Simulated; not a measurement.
Values are calculated unless marked as measured or tabulated.
Nd IV, 57 electrons, occupied as [Xe] 4f2 5f1 (not the ground configuration). Code: a radial shooting solver on a logarithmic mesh with Libxc functionals. Model: scalar-relativistic Kohn-Sham, r2SCAN, spin-unpolarised, spherical densities, finite nucleus; meta-GGA in the generalised Kohn-Sham scheme; Fermi nuclear charge, rms radius 4.9123 fm.

Unscreened Slater integrals over Kohn-Sham orbitals (hartree). Empty in this configuration: 5d.

| integral | value |
|---|---|
| F0(5f,5f) | 0.20549 |
| F2(5f,5f) | 0.11076 |
| F4(5f,5f) | 0.073818 |
| F6(5f,5f) | 0.054582 |
| F0(5f,4f) | 0.26932 |
| F2(5f,4f) | 0.033161 |
| F4(5f,4f) | 0.012807 |
| F6(5f,4f) | 0.0078386 |
| G0(5f,4f) | 0.011668 |
| G2(5f,4f) | 0.011712 |
| G4(5f,4f) | 0.0084483 |
| G6(5f,4f) | 0.0063730 |
| F0(5f,5p) | 0.25930 |
| F2(5f,5p) | 0.060880 |
| G2(5f,5p) | 0.019044 |
| G4(5f,5p) | 0.013410 |
| F0(5f,5s) | 0.26133 |
| G3(5f,5s) | 0.0090168 |
| F0(5f,5d) | 0.25273 |
| F2(5f,5d) | 0.085082 |
| F4(5f,5d) | 0.045214 |
| G1(5f,5d) | 0.066455 |
| G3(5f,5d) | 0.040900 |
| G5(5f,5d) | 0.029053 |
| F0(4f,4f) | 1.0199 |
| F2(4f,4f) | 0.48799 |
| F4(4f,4f) | 0.30677 |
| F6(4f,4f) | 0.22087 |
| F0(4f,5p) | 0.67422 |
| F2(4f,5p) | 0.24427 |
| G2(4f,5p) | 0.12628 |
| G4(4f,5p) | 0.098974 |
| F0(4f,5s) | 0.73869 |
| G3(4f,5s) | 0.14341 |
| F0(4f,5d) | 0.54052 |
| F2(4f,5d) | 0.15627 |
| F4(4f,5d) | 0.080115 |
| G1(4f,5d) | 0.072845 |
| G3(4f,5d) | 0.061741 |
| G5(4f,5d) | 0.047840 |
| F0(5p,5p) | 0.56801 |
| F2(5p,5p) | 0.30923 |
| F0(5p,5s) | 0.59957 |
| G1(5p,5s) | 0.40676 |
| F0(5p,5d) | 0.48435 |
| F2(5p,5d) | 0.24465 |
| G1(5p,5d) | 0.29173 |
| G3(5p,5d) | 0.18262 |
| F0(5s,5s) | 0.63910 |
| F0(5s,5d) | 0.50151 |
| G2(5s,5d) | 0.19523 |
| F0(5d,5d) | 0.43220 |
| F2(5d,5d) | 0.22936 |
| F4(5d,5d) | 0.15400 |

Derived for the open shells (J is the average intra-shell exchange parameter used in DFT+U). 4f: F4/F2 = 0.629, F6/F2 = 0.453, J = (286 F2 + 195 F4 + 250 F6)/6435 = 0.03957 hartree. 5f: F4/F2 = 0.666, F6/F2 = 0.493, J = (286 F2 + 195 F4 + 250 F6)/6435 = 0.009280 hartree.

The run behind this took 0.16 s (wall time) on one thread (processor not recorded).
